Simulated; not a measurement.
Species: the thorium ion Th2+. Configuration: [Rn] 6d2 (not the ground configuration). Method: non-relativistic Kohn-Sham, BLYP, spin-polarised, spherical densities, point nucleus; open shells are filled with parallel spins first (spin-orbit coupling, left out, can overturn this in heavy ions); relativity is left out, which matters for an element this heavy; computed with a radial shooting solver on a logarithmic mesh with Libxc functionals.

Normalised radial functions P(r) = r R(r), r in bohr:

r,5d up,6d up
0.002595,0.0002,0.0001
0.004095,0.0006,0.0002
0.006512,0.0022,0.0007
0.01027,0.0079,0.0026
0.01634,0.0265,0.0087
0.02578,0.0789,0.0258
0.041,0.2026,0.0662
0.06469,0.3906,0.1274
0.1029,0.4511,0.1460
0.1623,0.0149,0.0012
0.2582,-0.6390,-0.2077
0.4106,-0.2166,-0.0460
0.6479,0.9766,0.3195
1.03,1.0694,0.0980
1.626,0.3578,-0.5212
2.586,0.0345,-0.6737
4.079,0.0007,-0.3301
6.488,0.0000,-0.0548

5d up: eigenvalue -110.31 eV, 2 radial nodes at r = 0.164, 0.446 bohr, <r> = 0.921 bohr, 90 % of the charge inside 1.34 bohr. 6d up: eigenvalue -16.117 eV, 3 radial nodes at r = 0.163, 0.433, 1.11 bohr, <r> = 2.64 bohr, 90 % of the charge inside 3.90 bohr.

Timing: the run behind this needed 0.23 s of wall time on one thread (processor not recorded).
